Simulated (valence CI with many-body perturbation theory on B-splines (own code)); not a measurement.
E1 transitions of Md20+

Calculated by valence CI with perturbative core correlation (CI+MBPT): three valence electrons over a frozen Dirac-Fock core [Xe] 4f14 5d10, radial functions for each j: 7 s, 7 p, 7 d, 7 f, 4 g, 2 h, with the one-electron correlation potential Σ1 (screened to all orders), the two-electron term Σ2, the three-electron term Σ3, Breit, model QED; selected single and double excitations, second order for the rest, scaled by the run's own slope (own B-spline code, finite nucleus).

No measured spectrum was set against this ion. As an estimate, terms of the open shell hold to a few per cent of their energy, and close levels can change places; configurations with another count of f electrons can be misplaced by thousands of cm⁻¹. Excitations out of the core, of the other parity, are not computed and may begin above about 119 eV (a cautious bound); beyond it only levels of the ground parity were kept, without lifetimes.

Lines 1 to 50 of 510 in falling wavelength, among levels below 957310 cm⁻¹, chosen from the strongest by gf and those to the six lowest levels. Wavelengths and rates use the calculated energies, so an error of 4000 cm⁻¹ moves a line at 440.3 Å by 1.8 % and its rate by three times that or more. Electric multipoles are in the length gauge, E1 and E2 with the static RPA response of the core. Weak lines are less certain than strong ones. Lines between different terms over intervals too small for the method are left out, as are lines whose strength nearly cancels. The highest levels of a list are the least certain.

Levels are named by their leading jj configuration (3d3/2^4 stands for four electrons in 3d with j = 3/2), which in mixed levels can hold well under half, so a name can repeat and another be missing. Letters in brackets count levels of one name in rising energy.

```
λ vac (Å)                           Upper                        Lower   A (s⁻¹)  S (a.u.) with core polarisation  S without
    440.3              (5f7/2^2 6s) J=3/2           (5f5/2 6s^2) J=5/2  2.16e+07                         3.63e-03   5.40e-03
    425.4          (5f5/2 6s 6p1/2) J=7/2           (5f7/2 6s^2) J=7/2  4.79e+07                         1.46e-02   2.16e-02
    423.5       (5f5/2 5f7/2^2) J=9/2 [c]           (5f5/2^2 6s) J=7/2  8.88e+06                         3.33e-03   4.93e-03
    412.1      (5f5/2 6s 6p1/2) J=5/2 [b]           (5f7/2 6s^2) J=7/2  6.88e+07                         1.43e-02   2.13e-02
    405.6      (5f5/2 6s 6p1/2) J=5/2 [a]           (5f5/2 6s^2) J=5/2  3.85e+08                         7.62e-02   1.13e-01
    398.1      (5f7/2 6s 6p1/2) J=7/2 [a]           (5f7/2 6s^2) J=7/2  3.87e+08                         9.63e-02   1.43e-01
    394.0   (5f7/2 6p1/2 6p3/2) J=9/2 [a]   (5f7/2 6s 6p3/2) J=9/2 [b]  1.07e+09                         3.24e-01   4.87e-01
    389.1       (5f5/2 5f7/2^2) J=7/2 [c]           (5f5/2^2 6s) J=9/2  1.64e+08                         3.81e-02   5.63e-02
    386.8   (5f5/2 6p1/2 6p3/2) J=7/2 [a]   (5f5/2 6s 6p3/2) J=5/2 [b]  9.13e+08                         2.09e-01   3.19e-01
    385.6       (5f5/2 6p1/2 6p3/2) J=9/2   (5f5/2 6s 6p3/2) J=7/2 [b]  2.22e+09                         6.28e-01   9.65e-01
    385.4       (5f5/2 5f7/2^2) J=9/2 [d]           (5f5/2^2 6s) J=9/2  3.08e+07                         8.71e-03   1.29e-02
    384.0   (5f7/2 6p1/2 6p3/2) J=5/2 [a]   (5f7/2 6s 6p3/2) J=7/2 [b]  8.04e+08                         1.35e-01   2.06e-01
    381.7   (5f7/2 6p1/2 6p3/2) J=9/2 [b]   (5f7/2 6s 6p3/2) J=9/2 [b]  5.25e+08                         1.44e-01   2.25e-01
    378.8       (5f5/2 5f7/2^2) J=7/2 [c]           (5f5/2^2 6s) J=7/2  6.24e+07                         1.34e-02   1.98e-02
    378.6          (5f5/2 6s 6p1/2) J=7/2           (5f5/2 6s^2) J=5/2  3.46e+09                         7.41e-01   1.10e+00
    378.6   (5f5/2 6p1/2 6p3/2) J=7/2 [b]   (5f5/2 6s 6p3/2) J=7/2 [b]  1.34e+09                         2.86e-01   4.36e-01
    378.2      (5f7/2 6p1/2 6p3/2) J=11/2   (5f7/2 6s 6p3/2) J=9/2 [b]  2.56e+09                         8.21e-01   1.26e+00
    377.7   (5f5/2 5f7/2 6p1/2) J=9/2 [a]   (5f5/2 5f7/2 6s) J=7/2 [b]  1.14e+09                         3.04e-01   4.47e-01
    375.5   (5f7/2 6p1/2 6p3/2) J=7/2 [b]   (5f7/2 6s 6p3/2) J=7/2 [b]  1.47e+09                         3.07e-01   4.73e-01
    375.3       (5f5/2 5f7/2^2) J=9/2 [d]           (5f5/2^2 6s) J=7/2  3.18e+07                         8.30e-03   1.22e-02
    374.2           (5f5/2^2 6p1/2) J=9/2           (5f5/2^2 6s) J=9/2  3.20e+09                         8.27e-01   1.22e+00
    373.8  (5f5/2 5f7/2 6p1/2) J=11/2 [a]   (5f5/2 5f7/2 6s) J=9/2 [b]  2.04e+09                         6.30e-01   9.25e-01
    373.3   (5f5/2 6p1/2 6p3/2) J=3/2 [b]   (5f5/2 6s 6p3/2) J=3/2 [b]  1.27e+09                         1.31e-01   2.01e-01
    372.9   (5f7/2 6p1/2 6p3/2) J=9/2 [b]   (5f7/2 6s 6p3/2) J=7/2 [b]  2.16e+09                         5.52e-01   8.43e-01
    372.0          (5f7/2 6s 6p1/2) J=9/2           (5f7/2 6s^2) J=7/2  3.66e+09                         9.30e-01   1.38e+00
    371.7   (5f5/2 5f7/2 6p1/2) J=7/2 [a]   (5f5/2 5f7/2 6s) J=5/2 [a]  1.83e+09                         3.71e-01   5.46e-01
    371.7       (5f7/2 6p1/2 6p3/2) J=3/2   (5f7/2 6s 6p3/2) J=5/2 [b]  2.84e+09                         2.87e-01   4.42e-01
    371.3          (6s 6p1/2 6p3/2) J=5/2           (6s^2 6p3/2) J=3/2  2.85e+09                         4.32e-01   6.66e-01
    370.3          (5f5/2 6s 6p1/2) J=3/2           (5f5/2 6s^2) J=5/2  3.49e+09                         3.50e-01   5.21e-01
    370.0   (5f7/2 6p1/2 6p3/2) J=5/2 [b]   (5f7/2 6s 6p3/2) J=5/2 [b]  2.30e+09                         3.45e-01   5.27e-01
    369.5      (5f5/2 5f7/2 6p1/2) J=13/2  (5f5/2 5f7/2 6s) J=11/2 [b]  4.36e+09                         1.52e+00   2.23e+00
    369.0   (5f5/2 5f7/2 6p1/2) J=7/2 [a]   (5f5/2 5f7/2 6s) J=9/2 [b]  1.50e+09                         2.98e-01   4.40e-01
    368.8           (5f7/2^2 6p1/2) J=7/2           (5f7/2^2 6s) J=7/2  1.98e+09                         3.93e-01   5.79e-01
    368.2   (5f5/2 5f7/2 6p1/2) J=5/2 [a]   (5f5/2 5f7/2 6s) J=7/2 [b]  1.71e+09                         2.53e-01   3.73e-01
    368.0      (5f5/2 6s 6p1/2) J=5/2 [b]           (5f5/2 6s^2) J=5/2  3.98e+09                         5.87e-01   8.74e-01
    367.7       (5f5/2 5f7/2 6p1/2) J=1/2   (5f5/2 5f7/2 6s) J=3/2 [b]  4.51e+09                         2.22e-01   3.27e-01
    367.3           (5f7/2^2 6p1/2) J=3/2           (5f7/2^2 6s) J=3/2  1.23e+09                         1.21e-01   1.77e-01
    367.2           (5f5/2^2 6p1/2) J=5/2           (5f5/2^2 6s) J=5/2  3.56e+09                         5.22e-01   7.69e-01
    366.7   (5f5/2 5f7/2 6p1/2) J=5/2 [a]   (5f5/2 5f7/2 6s) J=5/2 [a]  2.08e+09                         3.03e-01   4.46e-01
    366.4   (5f5/2 6p1/2 6p3/2) J=5/2 [b]   (5f5/2 6s 6p3/2) J=5/2 [b]  1.53e+09                         2.22e-01   3.41e-01
    365.7          (5f7/2 6s 6p1/2) J=5/2           (5f7/2 6s^2) J=7/2  3.81e+09                         5.52e-01   8.22e-01
    365.2  (5f5/2 5f7/2 6p1/2) J=11/2 [b]  (5f5/2 5f7/2 6s) J=11/2 [b]  2.60e+09                         7.49e-01   1.10e+00
    364.6           (5f5/2^2 6p1/2) J=9/2           (5f5/2^2 6s) J=7/2  5.23e+09                         1.25e+00   1.84e+00
    364.1   (5f5/2 5f7/2 6p1/2) J=3/2 [a]   (5f5/2 5f7/2 6s) J=5/2 [b]  5.42e+09                         5.17e-01   7.62e-01
    363.9          (5f7/2^2 6p1/2) J=11/2          (5f7/2^2 6s) J=11/2  2.81e+09                         8.02e-01   1.18e+00
    363.7   (5f5/2 5f7/2 6p1/2) J=5/2 [b]   (5f5/2 5f7/2 6s) J=3/2 [b]  1.42e+09                         2.02e-01   2.97e-01
    363.7   (5f5/2 5f7/2 6p1/2) J=3/2 [a]   (5f5/2 5f7/2 6s) J=3/2 [a]  2.12e+09                         2.01e-01   2.96e-01
    363.4           (5f7/2^2 6p1/2) J=5/2           (5f7/2^2 6s) J=3/2  4.48e+09                         6.36e-01   9.37e-01
    363.2   (5f5/2 5f7/2 6p1/2) J=3/2 [b]       (5f5/2 5f7/2 6s) J=1/2  2.52e+09                         2.38e-01   3.50e-01
    363.0      (5f7/2 6s 6p1/2) J=7/2 [b]           (5f7/2 6s^2) J=7/2  4.47e+09                         8.44e-01   1.26e+00
```

Cost: the run behind this took 1.7 min on one thread of Intel Xeon at 2.3 GHz. The host was shared with other jobs.
